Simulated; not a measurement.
Consider the ligand exchange at the Si–Se bond: `CO[SiH](F)[Se]C` + `O[SiH3]` → `CO[SiH](F)O[SiH3]` + `C[SeH]`.

Isolated molecules relaxed with PBE0-D4/def2-TZVP; ΔE leaves out vibrations. CBS: MP2 limit from def2 TZ/QZ plus the TZ coupled-cluster correction, frozen cores. Functionals use def2-TZVPP. B3LYP here is the variant with VWN-RPA as its local correlation; programs differ in this. For Se outer-core shells are correlated without core-valence functions, which leaves a few kJ/mol of doubt a bond. Scalar relativity is left out up to krypton. Each species was taken in one conformer, which may not be the lowest.

| level | ΔE (kJ/mol) |
| --- | --- |
| B3LYP-D4 | -79.3 |
| ωB97M-V | -77.8 |
| B2PLYP | -82.3 |
| MP2/CBS(def2) | -70.2 |

(1) What does CCSD(T)/CBS give? (Estimate.)

Largest T1 diagnostic among the species: 0.011.

## Answers

(1) The calculation gave: -75.8 kJ/mol. The listed levels differ from it by -3.5, -2.0, -6.5, 5.6 kJ/mol.

In def2-TZVPP, CCSD(T) changes the Hartree–Fock value by +24.1 kJ/mol (the triples alone add +4.8 kJ/mol) and MP2 changes it by +29.8 kJ/mol. The D4 term adds +4.0 kJ/mol with B3LYP and +2.0 kJ/mol with PBE0; it sums over pairs of atoms, weighted by their polarisabilities, and B3LYP, whose exchange is more repulsive, gets the larger term. From PBE to PBE0 (25 % exact exchange), in def2-TZVPP and without D4, ΔE moves by −7.4 kJ/mol.

CCSD(T)/CBS has its own doubt, a few kJ/mol and more with outer-core shells, so smaller differences from it don't rank the levels.

Wall times of runs on species here (6 to 13 atoms): PBE0-D4/def2-TZVPP single point (4 runs), 1 to 8 s each on 2 threads, plus one NVIDIA H100 GPU for 2 of the runs; PBE0-D4/def2-TZVP relaxation (4 runs), 6 s to 1.7 min each on 2 threads, plus one NVIDIA H100 GPU for 2 of the runs. The processor was AMD EPYC 7R13 (where recorded). Some hosts and some GPUs were shared, and the program was a development build.
